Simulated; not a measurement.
Consider the ligand exchange at the Si–C bond: `N[CH]([SiH3])[ZnH]` + `N[SiH2]S` → `[SiH3]N[SiH2]S` + `N[CH2][ZnH]`.

Calculated with an electronic-structure code (gas phase, PBE0-D4/def2-TZVP geometries, no zero-point term in ΔE). CCSD(T)/CBS adds triple-zeta CCSD(T) − MP2 to the extrapolated MP2 energy (def2 sets, frozen cores). Functionals use def2-TZVPP. B3LYP here is the variant with VWN-RPA as its local correlation; programs differ in this. Scalar relativity is left out up to krypton. Each species was taken in one conformer, which may not be the lowest.

`N[CH]([SiH3])[ZnH]`:

```xyz
11

N     0.144   -1.453   -0.725
C    -0.336   -0.086   -0.442
Si    1.094    1.026    0.008
Zn   -1.759    0.049    0.925
H     0.610   -1.854    0.080
H    -0.613   -2.080   -0.968
H    -0.737    0.335   -1.373
H     2.147    1.101   -1.043
H     1.745    0.536    1.260
H     0.572    2.397    0.274
H    -2.868    0.029    2.004
```

`N[SiH2]S`:

Cartesian coordinates in Å:
```
N 0.246 -1.395 -0.197
Si -0.417 0.173 -0.103
S 1.100 1.649 0.280
H 0.441 -1.812 -1.091
H 0.828 -1.775 0.532
H -1.396 0.305 1.005
H -1.085 0.402 -1.407
H 0.283 2.453 0.981
```

`[SiH3]N[SiH2]S`:

Z-matrix (Å, degrees):
```
Si
N 1 1.729
H 1 1.483 2 107.3
H 1 1.488 2 111.1 3 119.9
H 1 1.488 2 112.0 3 -120.0
Si 2 1.718 1 128.9 3 3.4
H 2 1.012 1 115.8 3 -173.5
S 6 2.138 2 113.6 1 -119.4
H 6 1.482 2 106.0 1 3.5
H 6 1.484 2 112.7 1 125.3
H 8 1.344 6 94.8 2 61.4
```

`N[CH2][ZnH]`:

Cartesian coordinates in Å:
```
N 1.197 -0.180 0.285
C -0.260 -0.348 0.325
Zn -1.099 0.619 -1.162
H 1.458 0.781 0.460
H 1.648 -0.734 1.005
H -0.721 -0.104 1.294
H -0.484 -1.406 0.145
H -1.738 1.373 -2.351
```

```json
{"level": "PBE-D4", "ΔE (kcal/mol)": "-12.1", "difference from CCSD(T)/CBS": "3.2"}
{"level": "r2SCAN-D4", "ΔE (kcal/mol)": "-13.7", "difference from CCSD(T)/CBS": "1.6"}
{"level": "B3LYP-D4", "ΔE (kcal/mol)": "-15.0", "difference from CCSD(T)/CBS": "0.3"}
{"level": "ωB97X-V", "ΔE (kcal/mol)": "-15.4", "difference from CCSD(T)/CBS": "-0.1"}
{"level": "r2SCAN", "ΔE (kcal/mol)": "-13.7", "difference from CCSD(T)/CBS": "1.6"}
{"level": "PBE0", "ΔE (kcal/mol)": "-13.8", "difference from CCSD(T)/CBS": "1.5"}
{"level": "B3LYP", "ΔE (kcal/mol)": "-15.3", "difference from CCSD(T)/CBS": "0.0"}
{"level": "SCS-MP2/def2-TZVPP", "ΔE (kcal/mol)": "-16.7", "difference from CCSD(T)/CBS": "-1.4"}
{"level": "SCS-MP2/def2-QZVPP", "ΔE (kcal/mol)": "-16.6", "difference from CCSD(T)/CBS": "-1.3"}
{"level": "CCSD/CBS(def2)", "ΔE (kcal/mol)": "-16.0", "difference from CCSD(T)/CBS": "-0.7"}
{"level": "CCSD(T)/CBS", "ΔE (kcal/mol)": "-15.3", "difference from CCSD(T)/CBS": "0"}
```

Largest T1 diagnostic among the species: 0.014.

From PBE to PBE0 (25 % exact exchange), in def2-TZVPP and without D4, ΔE moves by −1.6 kcal/mol. In def2-TZVPP, CCSD(T) changes the Hartree–Fock value by +3.5 kcal/mol (the triples alone add +0.7 kcal/mol) and MP2 by +3.3 kcal/mol.

Wall-clock times of runs on species here (8 to 11 atoms): PBE-D4/def2-TZVPP single point (4 runs), 2.4 to 3 s each on 2 to 4 threads; B3LYP-D4/def2-TZVPP single point (4 runs), 3.5 to 6.5 s each on 2 to 4 threads; r2SCAN-D4/def2-TZVPP single point (4 runs), 4.9 to 6.5 s each on 2 to 4 threads; MP2/def2-QZVPP single point (2 runs), 14 to 21 s each on 2 to 4 threads; PBE0-D4/def2-TZVP relaxation (4 runs), 21 to 58 s each on 2 to 4 threads; PBE0-D4/def2-TZVP vibrational analysis (2 runs), 75 s to 1.8 min each on 2 threads. They ran on Arm Neoverse V1 or Arm Neoverse V2. The hosts were shared, so the times are rough. The program was a development build.
